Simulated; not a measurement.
Relaxation of a periodic cell of 15 atoms, Hf$_{4}$H$_{2}$CS$_{8}$ (surface 1T-HfS2 monolayer, adsorbate CH2), to a largest force component of 0.03 eV/Å in at most 60 steps.

These are results of an electronic-structure code, DFT PBE, scalar-relativistic, plane waves, PAW, not measurements. Settings: cutoff 420 eV, k mesh 2x2x1, gaussian smearing 0.02 eV, no spin polarisation.

```xyz
15
Lattice="7.3000 0.0000 0.0000 -3.6500 6.3220 0.0000 0.0000 0.0000 13.9000" Properties=species:S:1:pos:R:3
Hf 0.000 0.000 2.450
S 1.825 1.054 3.900
S 0.000 2.107 1.000
Hf -1.825 3.161 2.450
S 0.000 4.215 3.900
S -1.825 5.268 1.000
Hf 3.650 0.000 2.450
S 5.475 1.054 3.900
S 3.650 2.107 1.000
Hf 1.825 3.161 2.450
S 3.650 4.215 3.900
S 1.825 5.268 1.000
C -1.825 4.215 4.790
H -3.650 6.322 4.550
H -1.062 4.692 5.590
```

Task: Where does it end, and by what steps?

Result: It converged. Limits of this set-up: slab without dipole correction, open-shell adsorbate without spin, a typed lattice constant that wasn't relaxed here. After 29 steps the energy has fallen by 3.936 eV; H15 moved furthest, 2.90 Å. Parted: S5–C13 (2.03 → 3.50 Å). Joined: S2–H14 (2.21 → 1.39 Å), Hf10–C13 (4.46 → 2.38 Å).

```csv
step,energy less start (eV),largest force component (eV/Å),accepted
0,0.0000,2.728,yes
2,-2.0443,1.356,yes
4,-2.4788,0.445,yes
6,-2.7296,0.368,yes
8,-2.8479,0.637,yes
10,-3.1347,0.525,yes
12,-3.2338,0.089,yes
14,-3.2359,0.129,no
16,-3.2412,0.098,yes
18,-3.2531,0.410,yes
20,-3.3508,0.611,yes
22,-3.6855,0.753,yes
24,-3.8947,0.486,yes
26,-3.9302,0.153,yes
28,-3.9351,0.037,yes
29,-3.9356,0.029,yes
```

```xyz
15
Lattice="7.3000 0.0000 0.0000 -3.6500 6.3220 0.0000 0.0000 0.0000 13.9000" Properties=species:S:1:pos:R:3
Hf 0.055 0.230 2.189
S 2.213 1.246 4.245
S 0.312 2.372 1.141
Hf -1.655 3.293 2.595
S 0.141 4.442 4.005
S -1.631 5.410 1.123
Hf 3.881 0.103 2.486
S 5.780 1.085 3.879
S 3.782 2.314 1.097
Hf 2.206 3.351 2.778
S 3.493 4.918 4.269
S 1.964 5.365 0.983
C -3.160 3.292 4.157
H -2.476 6.638 4.260
H -3.192 2.782 5.123
```

Whether the end is a true minimum wasn't checked by a vibrational analysis.

Time of the run: 2.1 min on 2 threads of AMD EPYC 7B13 (Zen 3), on a shared host, peak memory 1.1 GiB.
